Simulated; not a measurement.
The same atomization along the group B, Al, Ga, In.

Computed with an electronic-structure code on PBE0-D4/def2-TZVP structures; ΔE is electronic, products minus reactants. CCSD(T)/CBS adds triple-zeta CCSD(T) − MP2 to the extrapolated MP2 energy (def2 sets, frozen cores). This one scheme is used for every species, atoms too. DFT in def2-TZVPP. No spin–orbit coupling; open shells (•) take unrestricted orbitals. Spin–orbit coupling would lower the free atoms: a little for Al, B, C, Cl; clearly for Ga; strongly for In. def2 core potentials past Kr. Bonds to Ga, In are less sure, by a few kJ/mol each and by 10 to 20 or more in all where they break to atoms, as the def2 sets lack core-valence functions. Scalar relativity is left out up to krypton. One conformer a species, not always the lowest.

```
                                   reaction  ωB97M-V (kJ/mol)  PBE-D4 (kJ/mol)  revPBE-D4 (kJ/mol)  CCSD(T)/def2-SVP (kJ/mol)  CCSD(T)/CBS(def2) (kJ/mol)
          `C=CBCl` → 2 C• + Cl• + 4 H• + B•              3182             3246                3172                       3042                        3155
`C=[CH][AlH][Cl]` → 2 C• + Cl• + 4 H• + Al•              2939             2968                2904                       2794                        2931
`C=[CH][GaH][Cl]` → 2 C• + Cl• + 4 H• + Ga•              2819             2864                2796                       2693                        2824
`C=[CH][InH][Cl]` → 2 C• + Cl• + 4 H• + In•              2720             2753                2683                       2570                        2717
```

Largest T1 diagnostic: 0.018, for Al•.

For atomizations the MP2-based limit and the directly extrapolated one differ by several kJ/mol either way, and by 10 to 25 for some Ge, Se and Sn compounds, so smaller differences from it don't rank the levels.

Wall-clock times of runs on species here (8 atoms): revPBE-D4/def2-TZVPP single point (4 runs), 1.5 to 3.3 s each; CCSD(T)/def2-SVP single point (4 runs), 2.1 to 10 s each; wB97M-V/def2-TZVPP single point (4 runs), 7.5 to 21 s each; PBE0-D4/def2-TZVP vibrational analysis (3 runs), 76 s to 4.6 min each. They ran on 2 threads (processor not recorded). The program was a development build.
